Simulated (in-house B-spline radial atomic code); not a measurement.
Atomic self-consistent-field run: neutral actinium. Method: scalar-relativistic (X2C) BHandHLYP, spin-polarised, spherical fractional occupations, Fermi nucleus of rms radius 5.66974 fm. Calculated with a radial B-spline atomic code at the basis-set limit.

Command:
```bash
python run_scf.py task.json out
```
Settings (nuclear radius in fm, mass in u):
```
Z                89
configuration    [Rn] 6d1 7s2
hamiltonian      x2c
method           bhandhlyp
spin_polarised   True
nucleus          fermi
rms_radius       5.66974
atomic_mass      227.02775
speed_of_light   137.035999084
```

Output (hartree, bohr):
```
 radial grid: 76 intervals, B-splines of order 8, outer radius 50 bohr

 iter        energy (Eh)    residual
    1      -25709.700828    1.25e+00
    2      -25711.139813    1.04e-01
    3      -25711.384923    3.53e-02
    4      -25711.409565    1.50e-02
    5      -25711.411597    3.14e-03
    6      -25711.412126    8.27e-04
    7      -25711.412168    1.13e-04
    8      -25711.412168    4.28e-05
    9      -25711.412169    5.14e-06
   10      -25711.412169    2.19e-06
   11      -25711.412169    3.12e-07

 total energy                    -25711.41217
 kinetic                           30970.0686
 electron-nucleus                 -65917.1745
 Hartree                            9692.1036
 exact exchange                     -224.8386
 exchange-correlation               -231.5713

 orbital      occ     eigenvalue          <r>       <r^2>       <1/r>       r_max
 1s up      1.000     -3931.2534    0.0134076 0.000258284     132.396    0.007557
 1s down    1.000     -3931.2535    0.0134076 0.000258284     132.396    0.007557
 2s up      1.000      -728.7797    0.0591997  0.00422427     31.5298     0.05057
 2s down    1.000      -728.7792    0.0591997  0.00422427     31.5298     0.05056
 2p up      3.000      -616.5521    0.0548312  0.00370061     23.6945      0.0422
 2p down    3.000      -616.5517    0.0548311  0.00370061     23.6945      0.0422
 3s up      1.000      -183.2821     0.154505   0.0274768     11.1825      0.1436
 3s down    1.000      -183.2820     0.154505   0.0274767     11.1825      0.1436
 3p up      3.000      -151.4744     0.157563   0.0289274     9.13965      0.1449
 3p down    3.000      -151.4743     0.157562   0.0289273     9.13966      0.1449
 3d up      5.000      -120.4229     0.144182   0.0243207     8.30935      0.1186
 3d down    5.000      -120.4225     0.144182   0.0243208     8.30934      0.1186
 4s up      1.000       -46.3721      0.33754    0.128713     4.68216      0.3209
 4s down    1.000       -46.3717      0.33754    0.128713     4.68214      0.3209
 4p up      3.000       -35.8196     0.360583     0.14782     3.96218      0.3399
 4p down    3.000       -35.8192     0.360583     0.14782     3.96217      0.3399
 4d up      5.000       -24.0825     0.376826    0.163577      3.5227      0.3449
 4d down    5.000       -24.0818     0.376828    0.163579     3.52266      0.3449
 5s up      1.000       -10.2223     0.717291    0.574907     2.00207      0.6764
 5s down    1.000       -10.2206     0.717304    0.574936     2.00207      0.6764
 5p up      3.000        -6.9646     0.803373    0.724261     1.69152       0.747
 5p down    3.000        -6.9629      0.80343    0.724373     1.69141      0.7471
 4f up      7.000       -11.6731     0.378637    0.168551     3.15244      0.3026
 4f down    7.000       -11.6727     0.378632    0.168545     3.15247      0.3026
 5d up      5.000        -3.1992     0.961613     1.05123     1.36969      0.8576
 5d down    5.000        -3.1975     0.961708     1.05136     1.36944      0.8577
 6s up      1.000        -1.6944      1.61564     2.91675      0.8227       1.473
 6s down    1.000        -1.6887      1.61159     2.90111    0.825002       1.472
 6p up      3.000        -0.8772      1.97337     4.38613    0.653396       1.746
 6p down    3.000        -0.8646      1.96382     4.34099    0.656924       1.742
 6d up      1.000        -0.0474      3.88444      18.554     0.33899       2.759
 7s up      1.000        -0.1854      4.35467     21.4052    0.289401       3.758
 7s down    1.000        -0.1756      4.42881     22.1728     0.28369       3.791
```

Run time, properties included: 1.1 s on 1 thread of Intel(R) Xeon(R) Platinum 8259CL CPU @ 2.50GHz, on a shared host.

Caution: exact exchange at fractional occupations of open shells leaves self-interaction of up to several eV.

One-electron X2C: radii and densities carry no picture-change correction, so inner-shell <1/r> comes out high (for 1s by about 2 % at Z = 33, 5 % at 54, 10 % at 75, 30 % at 118) and <r> low.
